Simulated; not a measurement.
The structure below was handed to an optimiser as a first guess. C3H6Ge (intended: SMILES [GeH3][C]1=CC1), every atom displaced at random, sigma 0.10 A.

```xyz
10

Ge     1.7192    -0.1516     0.1637
C     -0.2098     0.1327     0.0705
C     -1.3282     0.7348    -0.2569
C     -1.4472    -0.5892     0.0026
H      2.2339    -0.8446    -1.1088
H      2.1697    -0.4245     1.4655
H      2.2204     1.5507    -0.2751
H     -1.9145     1.7356    -0.4543
H     -1.6357    -1.2765    -0.7956
H     -1.8079    -0.8674     1.1883
```
Charge 0, spin multiplicity 1.

Calculation: PBE0/def2-TZVP, restricted.

After 9 energy evaluations the energy has fallen by 192.8 kJ/mol and the intended bonds are there. Against the start: Newly counted as bonds: Ge1–H7 (1.83 → 1.54 Å). The end point (Cs): minimum.

Final geometry:
```xyz
10

Ge     1.7144     0.0902     0.0440
C     -0.1974     0.1445    -0.0370
C     -1.3039     0.7932    -0.2120
C     -1.4847    -0.6506     0.0807
H      2.2323    -0.8935    -1.0164
H      2.1425    -0.4017     1.4350
H      2.2843     1.4921    -0.2166
H     -1.7972     1.7273    -0.4237
H     -1.7625    -1.3359    -0.7205
H     -1.8279    -0.9655     1.0664
```

Another start of this set ends 117.1 kJ/mol lower at this level (bonds 1 C–C, 2 C–Ge, 6 C–H; Cs). The multiplicity was held at 1; other spin states were not compared, and one may lie lower. Bonds are judged by distance (1.2 times the sum of covalent radii, 1.32 for bridging hydrogen, 1.5 where pieces are held stiffly; atoms across a flat four-ring of two O, N, S or halogen bridges, and doubly bridged s-block atoms, are not joined).
